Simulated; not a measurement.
Reactions of CH$_{8}$OSiSn (`O[CH]([SiH3])[SnH3]`).

Computed with an electronic-structure code on PBE0-D4/def2-TZVP structures; ΔE is electronic, products minus reactants. CCSD(T)/CBS adds triple-zeta CCSD(T) − MP2 to the extrapolated MP2 energy (def2 sets, frozen cores). Functionals use def2-TZVPP. Elements past krypton have def2 core potentials. For Br, Ga, Ge, In, Sn, Te outer-core shells are correlated without core-valence functions, which leaves a few kJ/mol of doubt a bond. Scalar relativity is left out up to krypton. Each species was taken in one conformer, which may not be the lowest.

```csv
reaction,ωB97M-V (eV),PBE0-D4 (eV),CCSD(T)/CBS(def2) (eV)
`O[CH]([SiH3])[SnH3]` + `N[SiH](Cl)Cl` → `[SiH3]N[SiH](Cl)Cl` + `O[CH2][SnH3]`,-0.62,-0.59,-0.62
`O[CH]([SiH3])[SnH3]` + `[OH][In]([SH])[Br]` → `[SiH3][O][In]([SH])[Br]` + `O[CH2][SnH3]`,-1.09,-1.03,-1.11
`O[CH]([SiH3])[SnH3]` + `CB(C)N` → `CB(C)N[SiH3]` + `O[CH2][SnH3]`,-0.47,-0.43,-0.46
`O[CH]([SiH3])[SnH3]` + HBr → `OC([SiH3])Br` + `[SnH4]`,0.06,0.05,0.15
`O[CH]([SiH3])[SnH3]` + `C#CC(O)Cl` → `C#C[CH](Cl)[SnH3]` + `OC(O)[SiH3]`,-0.27,-0.26,-0.27
`O[CH]([SiH3])[SnH3]` + H₂Te → `OC([SiH3])[TeH]` + `[SnH4]`,0.01,-0.02,0.01
`O[CH]([SiH3])[SnH3]` + `NC(N)N` → `NC(N)(N)[SiH3]` + `O[CH2][SnH3]`,0.26,0.25,0.29
`O[CH]([SiH3])[SnH3]` + `N[CH2][GeH3]` → `N[CH2][SnH3]` + `O[CH]([SiH3])[GeH3]`,0.02,0.03,0.03
`O[CH]([SiH3])[SnH3]` + `C1=C[SiH2]O1` → `[SiH3]C1=CO[SiH2]1` + `O[CH2][SnH3]`,-0.30,-0.33,-0.29
`O[CH]([SiH3])[SnH3]` + `[OH][Ga]([OH])[OH]` → `[OH][Ga]([OH])[O][SiH3]` + `O[CH2][SnH3]`,-1.08,-1.02,-1.08
```

Largest T1 diagnostic: 0.014, for `[OH][Ga]([OH])[OH]`.

Wall times of runs on species here (2 to 15 atoms): PBE0-D4/def2-TZVPP single point (25 runs), 0.25 to 8.5 s each; PBE0-D4/def2-TZVP vibrational analysis (16 runs), 1.5 s to 4.8 min each. They ran on 2 to 4 threads of various AMD EPYC, Arm Neoverse and Intel Xeon processors (where recorded). Some hosts were shared, so the times are rough. The program was a development build.
